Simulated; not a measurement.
Tl12+, configuration [Xe] 4f14 5d0.5 6p0.5 (fractional occupations, a model configuration).

Calculated with a radial shooting solver on a logarithmic mesh with Libxc functionals: scalar-relativistic Kohn-Sham, LDA (Slater exchange, VWN5 correlation), spin-unpolarised, spherical densities, finite nucleus; Fermi nuclear charge, rms radius 5.4759 fm.

Energy parts (hartree):
part                       energy
total                 -20186.3132
kinetic                22721.7095
electron-nucleus      -49765.4286
Hartree                 7216.2523
exchange-correlation    -358.8464

Orbitals (lengths in bohr, moments of r in powers of bohr):
orbital  occ.  eigenvalue (hartree)   <1/r>       <r^4>      <r>
1s          2             -3150.972   99.30   3.767e-07  0.01633
2s          2             -568.0724   23.32  0.00005462  0.06880
2p          6             -490.1773   20.59  0.00004491  0.06236
3s          2             -141.8892   8.644    0.001964   0.1777
3p          6             -119.4565   7.848    0.002177   0.1793
3d         10             -96.13883   7.376    0.001669   0.1624
4s          2             -37.99809   3.725     0.04306   0.3915
4p          6             -30.62677   3.355     0.05751   0.4171
4d         10             -21.97105   3.018     0.07698   0.4383
5s          2             -12.60449   1.628      0.8597   0.8397
4f         14             -12.36855   2.634      0.1203   0.4598
5p          6             -10.39271   1.442       1.307   0.9294
5d        0.5              -7.71186   1.217       2.431    1.077
6p        0.5              -5.25447  0.7674       15.38    1.746

The highest occupied level is 6p at -142.98 eV. The density falls to 0.001 e/bohr^3 at r = 2.64 bohr. Summed over all electrons, <r^2> = 17.62 bohr^2, which gives a Langevin (diamagnetic) susceptibility term of -14 x 10^-6 cm^3/mol. The electron density at the nucleus is 2.708e+06 e/bohr^3 (large components only).

The calculation behind this needed 0.2 s (wall time) on one thread (processor not recorded).
